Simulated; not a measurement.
Problem. Db II, 104 electrons, occupied as [Rn] 5f12 6d2 7s2 7p2 (not the ground configuration). Calculated with a radial shooting solver on a logarithmic mesh with Libxc functionals: non-relativistic Kohn-Sham, LDA (Slater exchange, Perdew-Wang correlation), spin-polarised, spherical densities, point nucleus; open shells are filled with parallel spins first (spin-orbit coupling, left out, can overturn this in heavy ions); relativity is left out, which matters for an element this heavy. Some entries of the table are withheld. Estimate them.

orbital  occ.  eigenvalue (eV)  r(max) (bohr)
1s up       1        -132152.3       0.009563
1s down     1        -132152.3       0.009563
2s up       1        -23573.14        0.05155
2s down     1        -23572.98        0.05155
2p up       3        -22914.49        0.03982
2p down     3        -22914.37        0.03982
3s up       1        -6228.630         0.1382
3s down     1        -6228.050         0.1382
3p up       3        -5895.662         0.1291
3p down     3        -5895.114         0.1291
3d up       5        -5271.290        0.09999
3d down     5        -5270.835        0.09999
4s up       1        -1706.474         0.2963
4s down     1        -1706.091         0.2963
4p up       3        -1545.394         0.2919
4p down     3        -1545.000         0.2919
4d up       5        -1242.523         0.2778
4d down     5        -1242.099         0.2778
4f up       7        -817.0263         0.2295
4f down     7        -816.4958         0.2295
5s up       1        -410.4617         0.5876
5s down     1        -408.8230         0.5875
5p up       3        -342.4580         0.5990
5p down     3        -340.8020         0.5988
5d up       5        -220.0361         0.6249
5d down     5        -218.3469         0.6246
6s up       1         -77.1667          1.213
6s down     1         -75.4188          1.213
5f up       7         -68.6150         0.6902
5f down     5         -66.8738         0.6898
6p up       3         -55.9230          1.300
6p down     3         -54.1677          1.300
6d up       2         -23.4287          1.576
6d down     0         -21.6817          1.576
7s up       1         -14.8827            (1)
7s down     1         -13.4223            (2)
7p up       2         -10.0635            (3)
7p down     0          -8.8165            (4)

Solution. 
(1) 7s up r(max) (bohr): 2.785
(2) 7s down r(max) (bohr): 2.808
(3) 7p up r(max) (bohr): 3.213
(4) 7p down r(max) (bohr): 3.273

Time and hardware: the calculation behind this took 0.37 s of wall time on one thread (processor not recorded).
